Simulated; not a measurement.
All-electron atom: Md59+ in [Kr] 4d6. All-electron calculation, Dirac Kohn-Sham, PBE, spin-unpolarised, spherical densities, finite nucleus; open shells fill j = l - 1/2 first; Fermi nuclear charge, rms radius 5.89 fm (estimated from 0.836 A^(1/3) + 0.57 fm). Program: a radial shooting solver on a logarithmic mesh with Libxc functionals.

Radial electron density D(r) = 4 pi r^2 rho(r):

r (bohr)  D(r) (e/bohr)
0.001054          41.20
0.001362          54.99
0.001745          71.39
0.002254          91.24
0.002888          112.4
0.003701          133.6
0.004781          152.4
0.006127          164.0
0.007914          166.0
0.01014           158.6
0.0131            147.4
0.01679           144.3
0.02151           157.5
0.02779           183.7
0.03561           199.3
0.046             186.1
0.05895           161.8
0.07614           165.3
0.09758           185.9
0.125             162.0
0.1615            98.84
0.207             76.63
0.2674            76.19
0.3426            43.38
0.4426            10.03
0.5672           0.8744
0.7268          0.02221

D(r) has 4 maxima, at r = 0.00731, 0.0365, 0.101, 0.243 bohr, and minima at 0.0157, 0.0654, 0.204 bohr, inside which lie 2.13, 10.86, 29.50 electrons.

The run behind this needed 0.1 s (wall time) on one thread (processor not recorded).
